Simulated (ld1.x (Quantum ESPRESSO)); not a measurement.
## Pseudopotential generation for praseodymium: ultrasoft, PBE, fully relativistic.

ld1.x (Quantum ESPRESSO) 7.5 input, shortened:

```
&input
   title='Pr', zed=59., rel=2, dft='PBE', iswitch=3,
   config='[Xe] 4f3 5d0 6s1 6p0', rel_dist='average'
 /
 &inputp
   pseudotype=3, tm=.true., lloc=-1, rcloc=0.60,
   nlcc=.true., rcore=0.60,
   which_augfun='PSQ', rmatch_augfun=0.55
 /
8
5S  1  0   2.00   0.00  1.90  2.05  0.0
6S  2  0   1.00   0.00  1.90  2.05  0.0
5P  2  1   6.00   0.00  2.30  2.80  0.0
6P  3  1   0.00   0.00  2.30  2.80  0.0
5D  3  2   0.00   0.00  0.55  0.75  0.0
5D  3  2   0.00   4.70  0.55  0.75  0.0
4F  4  3   3.00   0.00  1.15  1.55  0.0
4F  4  3   0.00   0.10  1.15  1.55  0.0
 &test
   configts(1)='4f3 5s2 5p6 5d0 6s1 6p0'
 /
```

Open shells are filled in proportion to 2j + 1 (rel_dist='average').

All-electron outer shells of the reference configuration (PBE, scalar-relativistic, ld1.x):

```json
{"shell": "4p", "level (eV)": "-221.00", "outermost node (bohr)": "0.32", "outermost maximum (bohr)": "0.60"}
{"shell": "4d", "level (eV)": "-116.28", "outermost node (bohr)": "0.30", "outermost maximum (bohr)": "0.64"}
{"shell": "5s", "level (eV)": "-44.88", "outermost node (bohr)": "0.74", "outermost maximum (bohr)": "1.35"}
{"shell": "5p", "level (eV)": "-27.32", "outermost node (bohr)": "0.79", "outermost maximum (bohr)": "1.53"}
{"shell": "6s", "level (eV)": "-8.08", "outermost node (bohr)": "1.80", "outermost maximum (bohr)": "3.61"}
{"shell": "5d", "level (eV)": "-7.34", "outermost node (bohr)": "0.90", "outermost maximum (bohr)": "2.19"}
{"shell": "4f", "level (eV)": "-7.03", "outermost node (bohr)": "–", "outermost maximum (bohr)": "0.69"}
{"shell": "6p", "level (eV)": "-5.20", "outermost node (bohr)": "2.14", "outermost maximum (bohr)": "4.53"}
```

Is a potential produced?

No. ld1.x (Quantum ESPRESSO) 7.5 stopped with "compute_chi: chi too large beyond r_c": the function χ = (ε − T − V_loc)φ does not vanish beyond the cutoff radius. The 5d radius of 0.75 bohr lies inside the outermost node of the all-electron wave at 0.90 bohr.

Run time: the run behind this lasted 0.18 s of wall time on one thread (processor not recorded).
